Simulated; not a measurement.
Ra LXXII, configuration [Ne] 3s2 3p5. Calculated with a radial shooting solver on a logarithmic mesh with Libxc functionals: non-relativistic Kohn-Sham, LDA (Slater exchange, Perdew-Wang correlation), spin-polarised, spherical densities, point nucleus; open shells are filled with parallel spins first (spin-orbit coupling, left out, can overturn this in heavy ions); relativity is left out, which matters for an element this heavy.

Normalised radial functions P(r) = r R(r), r in bohr:

```
   r/bohr * 2s down, o 3p up (the largest magnitude, 3.99, reaches the edge; | marks zero, & curves that meet)
0.0006368                             o *
0.0008769                             o  *
 0.001217                             o   *
  0.00169                             o    *
 0.002346                             o      *
  0.00323                             o        *
 0.004485                             |o         *
 0.006225                             | o          *
 0.008642                             |  o          *
   0.0119                             |   o        *
  0.01652                             |      o*
  0.02293                             *        o
  0.03184                  *          |          o
  0.04384       *                     |          o
  0.06086  *                          |    o
  0.08449      *                 o    |
   0.1173             o   *           |
   0.1628          o              *   |
   0.2242                 o          *|
   0.3113                         o   *
   0.4321                             &
```

2s down: eigenvalue -21432 eV, 1 radial node at r = 0.0230 bohr, <r> = 0.0713 bohr, 90 % of the charge inside 0.109 bohr. 3p up: eigenvalue -8616.2 eV, 1 radial node at r = 0.0728 bohr, <r> = 0.158 bohr, 90 % of the charge inside 0.232 bohr.

Run time: the run behind this took 0.11 s (wall time) on one thread of Arm Neoverse N1. The host was shared with other jobs.
